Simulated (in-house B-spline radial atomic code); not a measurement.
The outermost shell (largest non-relativistic mean radius) with and without relativity; Dirac values are averaged over j. Computed with a B-spline radial code for spherical atoms: non-relativistic Hartree-Fock and Dirac-Hartree-Fock, averages of the configuration (point nuclei without relativity, finite nuclei with it).

| ion | configuration | outermost shell | radius non-relativistic (bohr) | radius Dirac (bohr) | radius change (%) | level non-relativistic (eV) | level Dirac (eV) | spin-orbit splitting (eV) |
| --- | --- | --- | --- | --- | --- | --- | --- | --- |
| O3+ | [He] 2s2 2p1 | 2s | 0.9826 | 0.98165 | -0.096964 | -88.279 | -88.361 | - |
| Ti3+ | [Ar] 3d1 | 3d | 1.2477 | 1.2527 | 0.39841 | -43.350 | -43.121 | 0.050527 |
| Se3+ | [Ar] 3d10 4s2 4p1 | 4p | 1.9121 | 1.9035 | -0.45137 | -41.930 | -42.03 | 0.54887 |
| Rb3+ | [Ar] 3d10 4s2 4p4 | 4p | 1.5908 | 1.5824 | -0.52878 | -52.944 | -53.098 | 1.099 |
| Zr3+ | [Kr] 4d1 | 4d | 1.8238 | 1.8429 | 1.0516 | -34.159 | -33.691 | 0.14626 |
| Tc3+ | [Kr] 4d4 | ? | ? | ? | ? | ? | ? | ? |
| I3+ | [Kr] 4d10 5s2 5p2 | 5p | 2.1599 | 2.1349 | -1.1599 | -38.745 | -39.026 | 1.414 |
| Xe3+ | [Kr] 4d10 5s2 5p3 | 5p | 2.0502 | 2.0259 | -1.1846 | -41.528 | -41.842 | 1.7119 |
| La3+ | [Kr] 4d10 5s2 5p6 | 5p | 1.7874 | 1.7644 | -1.2853 | -50.093 | -50.526 | 2.8276 |
| Eu3+ | [Xe] 4f6 | 5p | 1.6038 | 1.5664 | -2.3316 | -55.987 | -57.262 | 4.4557 |
| Dy3+ | [Xe] 4f9 | 5p | 1.5329 | 1.4897 | -2.8222 | -58.563 | -60.281 | 5.4471 |
| Re3+ | [Xe] 4f14 5d4 | ? | ? | ? | ? | ? | ? | ? |
| Ac3+ | [Xe] 4f14 5d10 6s2 6p6 | ? | ? | ? | ? | ? | ? | ? |
| Np3+ | [Rn] 5f4 | 6p | 1.8392 | 1.7413 | -5.3266 | -49.872 | -53.16 | 10.803 |

(1) Fill in the row of Tc3+.

(2) Fill in the row of Re3+.

(3) Fill in the row of Ac3+.

(4) Which member changes most?

## Answers

(1) outermost shell: 4d; radius non-relativistic (bohr): 1.5015; radius Dirac (bohr): 1.5144; radius change (%): 0.85594; level non-relativistic (eV): -42.085; level Dirac (eV): -41.534; spin-orbit splitting (eV): 0.32498.

(2) outermost shell: 5d; radius non-relativistic (bohr): 1.6447; radius Dirac (bohr): 1.6718; radius change (%): 1.6452; level non-relativistic (eV): -39.988; level Dirac (eV): -38.76; spin-orbit splitting (eV): 0.99799.

(3) outermost shell: 6p; radius non-relativistic (bohr): 1.9921; radius Dirac (bohr): 1.9205; radius change (%): -3.5924; level non-relativistic (eV): -45.547; level Dirac (eV): -46.936; spin-orbit splitting (eV): 7.7046.

(4) Neptunium (Np3+): its 6p shell contracts by 5.3 %.

Time and hardware: 28 timed runs behind this needed 0.03 to 1.9 s of wall time each (median 0.48 s), on one thread (processor not recorded).
